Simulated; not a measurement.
The first iterations of a band of CH4O + FH3Sn (11 atoms, charge 0, multiplicity 1).

The calculation used RKS B3LYP-D4/def2-SVP.

| Item | Value |
| --- | --- |
| movable images | 9 |
| climbing image | yes |
| spring | 5.0 eV/Å² |
| optimiser | quadratic models (default) |
| start path | through a guess of the saddle point |
| force threshold | 0.05 eV/Å |
| iteration limit | 55 |
| end points | relaxed |

First end point:

```xyz
11
Properties=species:S:1:pos:R:3
Sn -1.352 1.115 -0.782
F -1.886 -0.559 0.148
H -0.902 0.703 -2.377
H -2.858 1.953 -0.743
H -0.196 1.903 0.203
H -0.230 -1.246 -0.021
O 0.628 -0.909 -0.341
C 1.504 -0.773 0.756
H 1.097 -0.119 1.552
H 2.440 -0.320 0.394
H 1.757 -1.750 1.211
```

Last end point:

```xyz
11
Properties=species:S:1:pos:R:3
Sn -0.676 1.110 -0.818
F -1.889 -1.581 -0.335
H -1.309 0.692 -2.342
H -1.817 1.506 0.395
H 0.569 2.298 -0.916
H -0.943 -1.444 -0.213
O 0.346 -0.555 -0.212
C 1.236 -0.506 0.883
H 0.721 -0.303 1.843
H 2.018 0.265 0.745
H 1.742 -1.482 0.971
```

| iteration | highest image above the first end (eV) | largest band force component (eV/Å) |
| --- | --- | --- |
| 1 | 1.183 | 2.999 |
| 2 | 0.679 | 1.730 |
| 3 | 0.632 | 1.128 |
| 4 | 0.614 | 1.288 |

Does the band converge within its limit, and where does its top end?

The forces met the threshold. It ended after 13 iterations with the highest image 0.559 eV above the first end. A vibrational analysis at the climbing image gives one clearly imaginary mode, 440i cm⁻¹: a first-order saddle point. The orbitals stay closed-shell, which can raise the energy where a bond breaks towards radicals; this wasn't checked here.

The run took 6.2 min on 2 threads of Arm Neoverse V1 (shared host), peak memory 0.26 GiB.
